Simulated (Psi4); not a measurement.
The aim was a calculation of Br2Sn (SMILES [Br][Sn][Br]), singlet, at a GFN2-xTB geometry (such geometries of metal compounds can be far from the true shape) (all electrons, no relativity) with MN15/STO-3G (Psi4).

The Psi4 input:
```
memory 2 GB

molecule {
0 1
Sn   -0.02127691   -0.00100366    0.95007996
Br    1.02717262    1.67331750   -0.65419857
Br   -0.99677703   -1.67188370   -0.70305852
Br   -0.99677703   -1.67188370   -0.70305852
}

set basis sto-3g
set scf_type pk

energy('mn15')
print_variables()
```

Output, abridged:

```
Traceback (most recent call last):
  File "psi4", line 375, in <module>
  File "<string>", line 15, in <module>
  File "site-packages/psi4/driver/molutil.py", line 285, in geometry
  File "site-packages/qcelemental/molparse/from_string.py", line 277, in from_string
  File "site-packages/qcelemental/molparse/from_arrays.py", line 97, in from_input_arrays
  File "site-packages/qcelemental/molparse/from_arrays.py", line 352, in from_arrays
  File "site-packages/qcelemental/molparse/from_arrays.py", line 612, in validate_and_fill_geometry

qcelemental.exceptions.ValidationError: Following atoms are too close: [(2, np.int64(3), np.float64(0.0))]

Printing out the relevant lines from the Psithon --> Python processed input file:
    from psi4.driver.wrapper_database import database, db, DB_RGT, DB_RXN
    from psi4.driver.wrapper_autofrag import auto_fragments
    psi4_io = core.IOManager.shared_object()
    core.set_memory_bytes(2000000000)

--> geometry("""
    0 1
    Sn   -0.02127691   -0.00100366    0.95007996
    Br    1.02717262    1.67331750   -0.65419857
    Br   -0.99677703   -1.67188370   -0.70305852
    Br   -0.99677703   -1.67188370   -0.70305852

!---------------------------------------------------------------------!
!                                                                     !
!  Following atoms are too close: [(2, np.int64(3), np.float64(0.0))] !
!                                                                     !
!---------------------------------------------------------------------!
```

### Question
Why isn't this the intended calculation, and what should change?

### Answer
The line of atom 3 was pasted twice. The program stops before any SCF cycle: `qcelemental.exceptions.ValidationError: Following atoms are too close: [(2, np.int64(3), np.float64(0.0))]`. Mend: delete the second copy.
```diff
-Br   -0.99677703   -1.67188370   -0.70305852
```
The mended run converges to -11048.60019 Eh.
